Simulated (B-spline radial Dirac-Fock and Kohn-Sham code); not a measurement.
## Auger decay of the M3 hole in U

System: the U atom in the configuration [Rn] 5f4 7s2 (an excited configuration).

The run's input, task.json:

```json
{"items": [{
  "Z": 92,
  "q": 0,
  "cfg": [[1, 0, 2], [2, 0, 2], [2, 1, 6], [3, 0, 2], [3, 1, 6], [3, 2, 10], [4, 0, 2], [4, 1, 6], [4, 2, 10], [4, 3, 14], [5, 0, 2], [5, 1, 6], [5, 2, 10], [5, 3, 4], [6, 0, 2], [6, 1, 6], [7, 0, 2]],
  "A": 238,
  "rrms": 5.8571,
  "do": ["binding", "quiet", "decay"],
  "holes": ["K", "L1", "L2", "L3", "M1", "M2", "M3", "M4", "M5", "N1", "N2", "N3", "N4", "N5", "N6", "N7"]
}]}
```

Command: `python xray_run.py task.json out`

Calculated with a B-spline atomic structure program, using independent-particle rates on relativistic LDA orbitals of the hole state (multipoles up to L = 3, Coulomb Auger matrix elements, transition energies from Dirac-Fock). Kinetic energies are configuration averages from the vacuum level; the two-hole energies are estimated from single-hole states.

```csv
transition,kinetic energy (eV),width (meV),share (%)
M3-M4N6,148.1,192,1.8
M3-M4N7,157.4,276,2.6
M3-M5N6,322.0,2700,25.3
M3-M5N7,334.9,3290,30.8
M3-M4O3,352.5,134,1.3
M3-M5O1,405.4,297,2.8
M3-M5O2,472.6,312,2.9
M3-M5O3,528.6,327,3.1
M3-M5O4,630.4,107,1.0
M3-M5O5,639.1,158,1.5
M3-M5P1,692.2,57.1,0.5
M3-M5P2,714.1,50.6,0.5
M3-N1N3,1779.9,81.9,0.8
M3-N2N3,1942.0,105,1.0
M3-N3N3,2173.8,131,1.2
M3-N3N4,2439.9,198,1.9
M3-N3N5,2485.6,256,2.4
M3-N2N7,2610.8,67.5,0.6
M3-N3N6,2833.2,194,1.8
M3-N3N7,2844.9,221,2.1
M3-N3O3,3032.2,50.4,0.5
M3-N4N7,3109.6,61.9,0.6
M3-N6N7,3503.0,230,2.2
M3-N7N7,3514.8,91.5,0.9
```

Coster-Kronig rates are the weakest part of this model and often come out 1.5 to 2.5 times too large. The listed channels hold 90 % of the non-radiative rate. Summed by principal shells, of 10.7 eV in all: MMN 60.5 %, MNN 17.9 %, MMO 14.9 %, MNO 4.1 %, MMP 1.8 %, MNP 0.4 %.
